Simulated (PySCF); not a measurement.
# A series of derivatives of CO[SiH2]N

Parent skeleton `[CH3:1][O:2][SiH2:3][NH2:4]`; one hydrogen on atom 4 is replaced by X. Hydrogens on one atom are averaged.

Rapidly exchanging positions averaged, one computed conformer, isolated molecule, no relativistic terms. Shielding tensors at PBE0/pcSseg-1 (GIAO); coordinates at the GFN2-xTB level; PySCF.

Chemical shifts δ = σref − σ; TMS for ¹³C (186.93 ppm), ²⁹Si (349.16 ppm), ¹H (31.72 ppm); H2O for ¹⁷O (336.08 ppm); ¹⁵N (267.73 ppm) against NH3, all at this level.

Known members:
```tsv
X	C1	O2	Si3	N4	H(C1)	H(Si3)
nPr	52.1	-4.5	-28.2	26.1	3.82	5.12
cPr	52.8	7.8	-32.4	47.3	3.75	4.92
cBu	52.4	-8.4	-29.2	48.2	3.82	5.42
allyl	52.1	-4.1	-28.5	26.1	3.82	5.11
iPr	51.9	-1.8	-32.9	57.3	3.87	5.10
```

Four more derivatives gave (δ, ppm):
```tsv
compound	C1	O2	Si3	N4	H(C1)	H(Si3)
1	52.7	9.2	-31.3	44.1	3.85	4.94
2	52.4	-7.0	-28.8	77.5	3.93	5.42
3	52.6	-1.1	-30.0	126.9	3.82	5.18
4	53.2	5.4	-33.3	65.7	3.80	5.18
```

Their substituents are C2H5, COCH3, Ph, tBu. Which is which?

Answers

1: X = C2H5 (CCN[SiH2]OC); 2: X = Ph (CO[SiH2]Nc1ccccc1); 3: X = COCH3 (CO[SiH2]NC(C)=O); 4: X = tBu (CO[SiH2]NC(C)(C)C).

Experimental scales use liquid or dissolved standards, which lie at an offset from isolated H2O (liquid H2O: subtract about 36 ppm) and NH3 (liquid NH3: subtract about 20 ppm).

Time and hardware: 9 timed runs behind this (PBE0/pcSseg-1 NMR shielding; inputs of 16 to 23 atoms) needed 30 s to 1.9 min of wall time each (median 54 s), on one thread of Arm Neoverse N1 or Arm Neoverse V1. The hosts were shared, so the times are rough.
